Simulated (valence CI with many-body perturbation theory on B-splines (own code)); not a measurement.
Energy levels of Ds²⁸⁺

Method: relativistic CI+MBPT: four valence electrons over a frozen Dirac-Fock core [Xe] 4f14 5d10, a basis of 7 s, 7 p, 7 d, 7 f, 4 g, 2 h functions for each j, with the one-electron correlation potential Σ1, the two-electron term Σ2, the three-electron term Σ3, Breit, model QED; selected CI, second order for the rest, scaled by the run's own slope (own B-spline code, finite nucleus).

The last digits are not significant, and no measured levels were compared; by estimate large intervals hold to a few tenths of a per cent, small ones and those within an open d or f shell to about a per cent. The start configuration was taken from a lighter ion of the sequence.

Levels 136 to 180 of 196, with energies above the lowest level, (5f5/2^4) J=4. "Leading %" is the weight of the configuration and term that name the level; weights of strongly mixed levels are sums over their largest components and can fall short. In the jj column 3d3/2^4 stands for four electrons in 3d with j = 3/2. Lifetimes count E1, E2, E3, M1 and M2 decay at the calculated energies, and are blank where another channel may lead or the interval is too uncertain; long ones can be off by a factor of two.

```
No.  Configuration  Term   J  E (eV)  Leading %  Second component      g  Lifetime               Leading jj
136            5f4    3H   6  23.684         49       26 % 5f4 3I  1.112   16.6 μs     5f5/2 5f7/2^3 (71 %)
137            5f4    3F   3  23.741         42       36 % 5f4 3D  1.183   27.1 μs     5f5/2 5f7/2^3 (92 %)
138            5f4    3D   1  23.772         45       35 % 5f4 3P  0.967   3.96 μs     5f5/2 5f7/2^3 (52 %)
139         5f3 6s   3F°   2  23.847         42   41 % 5f3 6s 3D°  0.877   2.48 μs  5f5/2 5f7/2^2 6s (94 %)
140         5f3 6s   3G°   4  24.402         40   36 % 5f3 6s 3F°  1.168   6.38 μs  5f5/2 5f7/2^2 6s (64 %)
141            5f4    3F   4  24.509         23       21 % 5f4 3H  1.099   2.22 μs   5f5/2^2 5f7/2^2 (44 %)
142         5f3 6s   3G°   5  24.982         76    9 % 5f3 6s 1H°  1.178   4.47 μs  5f5/2 5f7/2^2 6s (75 %)
143            5f4    3I   7  25.065         48       41 % 5f4 1K  1.061   35.8 μs     5f5/2 5f7/2^3 (96 %)
144            5f4    3H   6  25.154         31   31 % 5f2 6s2 3H  1.100   11.1 μs      5f7/2^2 6s^2 (47 %)
145         5f3 6s   3G°   3  25.333         37   28 % 5f3 6s 3D°  1.037   2.67 μs  5f5/2 5f7/2^2 6s (81 %)
146            5f4    1N  10  25.516         52       48 % 5f4 3M  1.045    214 μs     5f5/2 5f7/2^3 (94 %)
147            5f4    1G   4  25.647         34       24 % 5f4 3F  1.087   28.1 μs     5f5/2 5f7/2^3 (53 %)
148         5f3 6s   3G°   4  25.768         41   40 % 5f3 6s 3F°  1.117   4.31 μs  5f5/2 5f7/2^2 6s (85 %)
149            5f4    3F   2  25.794         34       28 % 5f4 3P  1.044   5.25 μs   5f5/2^2 5f7/2^2 (53 %)
150         5f3 6s   3K°   8  25.846         52   22 % 5f3 6s 5I°  1.120   14.6 μs        5f7/2^3 6s (79 %)
151            5f4    3H   6  25.971         30       23 % 5f4 5G  1.126   4.42 μs     5f5/2 5f7/2^3 (51 %)
152            5f4    1G   4  25.994         30       24 % 5f4 3H  1.024   6.92 μs     5f5/2 5f7/2^3 (45 %)
153            5f4    5D   4  26.081         24       23 % 5f4 3F  1.160   4.42 μs     5f5/2 5f7/2^3 (63 %)
154            5f4    3H   5  26.221         40       28 % 5f4 3G  1.107   6.33 μs     5f5/2 5f7/2^3 (83 %)
155            5f4    3G   3  26.281         53       31 % 5f4 3F  0.906   5.36 μs     5f5/2 5f7/2^3 (85 %)
156            5f4    1I   6  26.457         37       33 % 5f4 3H  1.050   14.1 μs     5f5/2 5f7/2^3 (90 %)
157            5f4    1D   2  26.511         43       20 % 5f4 3D  1.022   2.86 μs     5f5/2 5f7/2^3 (64 %)
158         5f3 6s   1G°   4  26.522         58   20 % 5f3 6s 3F°  1.087   2.64 μs  5f5/2 5f7/2^2 6s (79 %)
159            5f4    3G   5  26.660         53       28 % 5f4 3H  1.099   4.58 μs     5f5/2 5f7/2^3 (80 %)
160         5f3 6s   1F°   3  26.912         40   24 % 5f3 6s 3G°  0.985   1.21 μs  5f5/2 5f7/2^2 6s (86 %)
161            5f4    3F   3  27.220         37       24 % 5f4 3G  1.125   6.23 μs     5f5/2 5f7/2^3 (89 %)
162         5f3 6s   3I°   7  27.325         37   32 % 5f3 6s 1K°  1.049   6.84 μs        5f7/2^3 6s (94 %)
163         5f3 6s   3G°   5  27.420         51   18 % 5f3 6s 1H°  1.164   7.43 μs        5f7/2^3 6s (77 %)
164            5f4    3K   8  27.786         48       47 % 5f4 1L  1.058   23.3 μs     5f5/2 5f7/2^3 (96 %)
165            5f4    3H   6  27.870         34       33 % 5f4 1I  1.069   8.34 μs   5f5/2^2 5f7/2^2 (52 %)
166            5f4    3F   4  27.983         37       32 % 5f4 1G  1.073   2.71 μs   5f5/2^2 5f7/2^2 (44 %)
167         5f3 6s   3H°   6  28.230         53   23 % 5f3 6s 5G°  1.167   9.61 μs        5f7/2^3 6s (90 %)
168        5f2 6s2    3P   2  28.337         29   29 % 5f2 6s2 1D  1.122   3.43 μs      5f7/2^2 6s^2 (64 %)
169            5f4    3I   7  28.470         61       27 % 5f4 3K  1.090   2.95 μs     5f5/2 5f7/2^3 (97 %)
170         5f3 6s   1G°   4  28.595         36   26 % 5f3 6s 3F°  1.045   3.81 μs        5f7/2^3 6s (86 %)
171         5f3 6s   3P°   2  28.779         32   26 % 5f3 6s 3D°  1.246   6.30 μs        5f7/2^3 6s (93 %)
172         5f3 6s   3D°   3  29.070         54   20 % 5f3 6s 3F°  1.221   3.00 μs        5f7/2^3 6s (50 %)
173            5f4    3K   8  29.268         48       20 % 5f4 1L  1.094   29.1 μs           5f7/2^4 (92 %)
174         5f3 6s   3D°   1  29.274         42   33 % 5f3 6s 1P°  0.939   5.54 μs        5f7/2^3 6s (96 %)
175         5f3 6s   3F°   2  29.668         38   34 % 5f3 6s 1D°  0.913   2.50 μs  5f5/2 5f7/2^2 6s (63 %)
176         5f3 6s   3G°   5  29.772         37   33 % 5f3 6s 1H°  1.066   3.01 μs        5f7/2^3 6s (94 %)
177            5f4    3P   2  29.893         42       23 % 5f4 3F  1.173   1.53 μs     5f5/2 5f7/2^3 (61 %)
178            5f4    3H   4  29.897         57       29 % 5f4 3F  0.974   1.62 μs     5f5/2 5f7/2^3 (50 %)
179            5f4    3G   5  30.014         46       24 % 5f4 3H  1.090   1.78 μs     5f5/2 5f7/2^3 (75 %)
180            5f4    1F   3  30.030         54       27 % 5f4 3D  1.072   3.81 μs     5f5/2 5f7/2^3 (91 %)
```

Where two levels of one J and parity lie close, their mixing, g and order are uncertain.

The calculation behind this needed 3 min of wall time on one thread of Intel Xeon at 2.3 GHz. The host was shared, so the time is rough.
